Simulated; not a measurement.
`C[S][SbH2]` + `C#CO` → `C#C[O][SbH2]` + CH₃SH  (ligand exchange at the Sb–S bond)

Computed with an electronic-structure code on PBE0-D4/def2-TZVP structures; ΔE is electronic, products minus reactants. CBS: MP2 limit from def2 TZ/QZ plus the TZ coupled-cluster correction, frozen cores. This one scheme is used for every species. DFT in def2-TZVPP. def2 core potentials past Kr. For Sb outer-core shells are correlated without core-valence functions, which leaves a few kJ/mol of doubt a bond. One conformer a species, not always the lowest.

| level | ΔE (kJ/mol) | difference from CCSD(T)/CBS |
| --- | --- | --- |
| BLYP-D4 | 15.8 | -9.7 |
| r2SCAN-D4 | 23.0 | -2.5 |
| PBE0-D4 | 31.0 | 5.5 |
| r2SCAN0-D4 | 28.1 | 2.6 |
| ωB97M-V | 22.3 | -3.2 |
| PBE-QIDH | 29.1 | 3.6 |
| revPBE | 24.7 | -0.8 |
| BLYP | 13.6 | -11.9 |
| PBE0 | 29.9 | 4.4 |
| r2SCANh | 25.0 | -0.5 |
| CAM-B3LYP | 14.5 | -11.0 |
| LC-ωPBE | 22.0 | -3.5 |
| HF/def2-SVP | 24.6 | -0.9 |
| CCSD/def2-TZVPP | 20.6 | -4.9 |
| SCS-MP2/def2-QZVPP | 20.3 | -5.2 |
| CCSD/CBS(def2) | 24.9 | -0.6 |
| CCSD(T)/CBS | 25.5 | 0 |

Largest T1 diagnostic among the species: 0.015.

From BLYP to BHLYP (50 % exact exchange), in def2-TZVPP and without D4, ΔE moves by +5.3 kJ/mol. At CCSD(T), def2-SVP lies −3.9 kJ/mol from the extrapolated value and def2-TZVPP −4.3 kJ/mol.

CCSD(T)/CBS has its own doubt, a few kJ/mol and more with outer-core shells, so smaller differences from it don't rank the levels.

Wall times of runs on species here (5 to 8 atoms): BLYP-D4/def2-TZVPP single point (4 runs), 0.3 to 3.4 s each; r2SCAN0-D4/def2-TZVPP single point (4 runs), 0.6 to 7.5 s each; PBE0-D4/def2-TZVP relaxation (4 runs), 2.7 to 77 s each; PBE0-D4/def2-TZVP vibrational analysis (4 runs), 7.5 s to 2.2 min each. They ran on 2 to 4 threads of various AMD EPYC, Arm Neoverse and Intel Xeon processors. The hosts were shared, and the program was a development build.
